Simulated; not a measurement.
Reactions of C$_{2}$H$_{9}$SbSi (`CC[SiH2][SbH2]`).

Calculated with an electronic-structure code (gas phase, PBE0-D4/def2-TZVP geometries, no zero-point term in ΔE). CBS: MP2 limit from def2 TZ/QZ plus the TZ coupled-cluster correction, frozen cores. This one scheme is used for every species. def2 core potentials past Kr. For Ga, Sb outer-core shells are correlated without core-valence functions, which leaves a few kJ/mol of doubt a bond. Scalar relativity is left out up to krypton. One conformer a species, not always the lowest.

Question: Order these by ΔE at CCSD(T)/CBS, lowest first. (Best estimate.)
A. `CC[SiH2][SbH2]` + `[NH2][GaH2]` → `CC[NH][GaH2]` + `[SiH3][SbH2]`
B. `CC[SiH2][SbH2]` + `CC(C)O[SiH3]` → `C[CH](C)[SbH2]` + `CC[SiH2]O[SiH3]`
C. `CC[SiH2][SbH2]` + `[OH][GaH2]` → `[GaH2][O][SbH2]` + `CC[SiH3]`
D. `CC[SiH2][SbH2]` + `BC` → `BC[SiH2]CC` + stibine

Answer: B (-27.8 kcal/mol), D (+5.3 kcal/mol), C (+8.4 kcal/mol), A (+15.1 kcal/mol).

Largest T1 diagnostic: 0.016, for `[GaH2][O][SbH2]`.

Wall times of runs on species here: PBE0-D4/def2-TZVP vibrational analysis (10 runs), 3.5 s to 5.7 min each. They ran on 2 to 4 threads of various AMD EPYC, Arm Neoverse and Intel Xeon processors (where recorded). Some shared hosts; development build.
